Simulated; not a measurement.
Consider the isomerisation: `C#C[SiH2][GeH3]` → `[SiH3]C#[C][GeH3]`.

Gas-phase electronic energies from the program, PBE0-D4/def2-TZVP geometries. CCSD(T)/CBS is the MP2 limit (def2-TZVPP, def2-QZVPP) plus CCSD(T) − MP2 in def2-TZVPP, frozen cores. DFT in def2-TZVPP. B3LYP here is the variant with VWN-RPA as its local correlation; programs differ in this. For Ge outer-core shells are correlated without core-valence functions, which leaves a few kJ/mol of doubt a bond. Scalar relativity is left out up to krypton.

Is it downhill or uphill in electronic energy at CCSD(T)/CBS, and by how much? (Best estimate.)

Computed: Nearly level: ΔE = -0.8 kJ/mol.

What do these levels give: BHLYP-D4, B2PLYP, PBE-QIDH, r2SCAN, B3LYP, HF/def2-SVP, HF/def2-TZVPP, CCSD(T)/def2-TZVPP, HF/def2-QZVPP, HF/CBS(def2), MP2/CBS(def2), CCSD/CBS(def2)? (Best estimate.)

The calculation gave: BHLYP-D4 -1.5, B2PLYP -4.4, PBE-QIDH -1.5, r2SCAN 3.7, B3LYP -0.2, HF/def2-SVP -15.2, HF/def2-TZVPP -14.8, CCSD(T)/def2-TZVPP -5.6, HF/def2-QZVPP -14.9, HF/CBS(def2) -14.9, MP2/CBS(def2) -5.1, CCSD/CBS(def2) -1.0 kJ/mol.

Largest T1 diagnostic among the species: 0.013.

From BLYP to BHLYP (50 % exact exchange), in def2-TZVPP and without D4, ΔE moves by −5.9 kJ/mol. Leaving LDA and LC-ωPBE aside and taking each functional with its dispersion term where it has one, the values, not all of them listed here, spread over 14.9 kJ/mol, from B2PLYP to PBE-D4.

Wall-clock times of runs on species here (10 atoms): BHLYP-D4/def2-TZVPP single point (2 runs), 1 to 3 s each; PBE0-D4/def2-TZVPP single point (2 runs), 0.9 to 4.7 s each; PBE0-D4/def2-TZVP relaxation (2 runs), 4.7 to 28 s each; CCSD(T)/def2-TZVPP single point (2 runs), 29 s to 3.1 min each. They ran on 4 threads of AMD EPYC 9R45 or Arm Neoverse N1 (where recorded). Some hosts were shared, and the program was a development build.
